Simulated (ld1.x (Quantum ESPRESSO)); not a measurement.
**Logarithmic derivatives: iron (Fe), PAW**

ld1.x (Quantum ESPRESSO) 7.5 input, shortened:

```
&input
   title='Fe', zed=26., rel=1, dft='REVPBE', iswitch=3,
   config='[Ar] 3d6 4s1 4p0'
 /
 &inputp
   pseudotype=3, lpaw=.true., tm=.true., lloc=-1, rcloc=1.00,
   nlcc=.true., new_core_ps=.true.,
   which_augfun='PSQ', rmatch_augfun=1.10
 /
6
3S  1  0   2.00   0.00  1.40  1.70  0.0
4S  2  0   1.00   0.00  1.40  1.70  0.0
3P  2  1   6.00   0.00  1.15  1.35  0.0
4P  3  1   0.00   0.00  1.15  1.35  0.0
3D  3  2   6.00   0.00  1.15  1.55  0.0
3D  3  2   0.00   0.70  1.15  1.55  0.0
 &test
   configts(1)='3s2 3p6 3d6 4s1 4p0'
 /
```

The phase is arctan(r·u′/u) with u = r·R(r), unwrapped; energies in Ry, scanned from -10 to 5 Ry. A pole is an energy at which the radial function vanishes at the test radius. The pseudo phase is shifted by a multiple of π to meet the all-electron one at the reference energy, and phase errors are pseudo minus all-electron; the curves can meet again beyond the range given. Levels narrower than the energy grid can be missing from the lists of poles.

```json
{"channel": "s", "radius (bohr)": "1.84", "reference energy (Ry)": "-0.90", "poles, all-electron": "-7.40", "poles, pseudo": "-7.40", "unbroken range about the reference energy with phases within 0.05 rad": "the whole range", "phase error 1 Ry above the reference energy (rad)": "-0.008"}
{"channel": "p", "radius (bohr)": "1.84", "reference energy (Ry)": "-0.53", "poles, all-electron": "-4.80", "poles, pseudo": "-4.80", "unbroken range about the reference energy with phases within 0.05 rad": "the whole range", "phase error 1 Ry above the reference energy (rad)": "-0.001"}
{"channel": "d", "radius (bohr)": "1.84", "reference energy (Ry)": "-1.17", "poles, all-electron": "-0.59", "poles, pseudo": "-0.59", "unbroken range about the reference energy with phases within 0.05 rad": "below 2.9", "phase error 1 Ry above the reference energy (rad)": "-0.000"}
```

The ghost test of this file was not conclusive. Its overlap operator is not positive definite in a basis up to 400 Ry (lowest eigenvalue s -0.10, p -0.48), so the file is unfit for use: the generalised eigenproblem breaks down once the basis is large enough, and its test numbers describe a broken file.

Phases in the s channel:

| E (Ry) | all-electron | pseudo |
| --- | --- | --- |
| -10.00 | 1.361 | 1.357 |
| -9.52 | 1.349 | 1.345 |
| -9.04 | 1.333 | 1.328 |
| -8.56 | 1.304 | 1.299 |
| -8.08 | 1.224 | 1.218 |
| -7.60 | -1.017 | -1.019 |
| -7.12 | -1.690 | -1.693 |
| -6.64 | -1.751 | -1.754 |
| -6.16 | -1.780 | -1.783 |
| -5.68 | -1.803 | -1.806 |
| -5.20 | -1.823 | -1.826 |
| -4.72 | -1.845 | -1.848 |
| -4.24 | -1.869 | -1.872 |
| -3.76 | -1.897 | -1.900 |
| -3.28 | -1.931 | -1.933 |
| -2.80 | -1.974 | -1.976 |
| -2.32 | -2.030 | -2.031 |
| -1.84 | -2.107 | -2.108 |
| -1.36 | -2.220 | -2.220 |
| -0.88 | -2.396 | -2.396 |
| -0.40 | -2.684 | -2.686 |
| 0.08 | -3.127 | -3.135 |
| 0.56 | -3.623 | -3.639 |
| 1.04 | -3.990 | -4.009 |
| 1.52 | -4.217 | -4.235 |
| 2.00 | -4.358 | -4.375 |
| 2.48 | -4.451 | -4.468 |
| 2.96 | -4.518 | -4.534 |
| 3.44 | -4.567 | -4.584 |
| 3.92 | -4.606 | -4.623 |
| 4.40 | -4.638 | -4.655 |
| 4.88 | -4.664 | -4.682 |

Cost: the run behind this took 1.7 s (wall time) on one thread (processor not recorded).
